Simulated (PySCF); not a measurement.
Stretching SiAt

Set-up: basis Si aug-cc-pV(D+d)Z, At aug-cc-pVDZ-PP with ECP60; scalar-relativistic core potentials; PySCF 2.14. Energies in eV from Si + At in their ground configurations at the same level. State: ²Π (doublet), unpaired electrons π ↑.

```
R (Å)  r²SCAN  revPBE     UHF
2.202  -2.011  -1.916  -0.491
2.304  -2.578  -2.503  -1.105
2.406  -2.885  -2.831  -1.452
2.483  -2.994  -2.955  -1.587
2.560  -3.027  -3.002  -1.643
2.637  -3.002  -2.992  -1.638
2.739  -2.904  -2.912  -1.563
2.867  -2.713  -2.743  -1.397
3.021  -2.429  -2.484  -1.135
3.226  -2.018  -2.104  -0.768
```

Put a parabola through the three lowest points of the r²SCAN curve and estimate Re, k and ωe (reduced mass 24.69 u; 1 eV/Å² = 0.16022 mdyn/Å; ωe = 1302.8·√(k/μ) cm⁻¹).

Through R = 2.483, 2.56, 2.637 Å the second-order coefficient is 4.89 eV/Å², so Re ≈ 2.565 Å, k ≈ 1.57 mdyn/Å and ωe ≈ 328 cm⁻¹. A polynomial fit of higher order to the unrounded r²SCAN energies gives Re = 2.561 Å, k = 1.55 mdyn/Å, ωe = 326 cm⁻¹; anharmonicity and rounding make the difference.

The higher-order fit for each curve: r²SCAN: Re = 2.561 Å, ωe = 326 cm⁻¹, De = 3.03 eV; revPBE: Re = 2.581 Å, ωe = 315 cm⁻¹, De = 3.00 eV; UHF: Re = 2.591 Å, ωe = 316 cm⁻¹, De = 1.65 eV.

⟨S²⟩ of the unrestricted solution departs from its pure value on part of the curve, where spin states mix. These are scalar-relativistic numbers at best; spin–orbit coupling would shift them, the dissociation energy most. The state was picked by a PBE0 search and need not be the measured ground state.
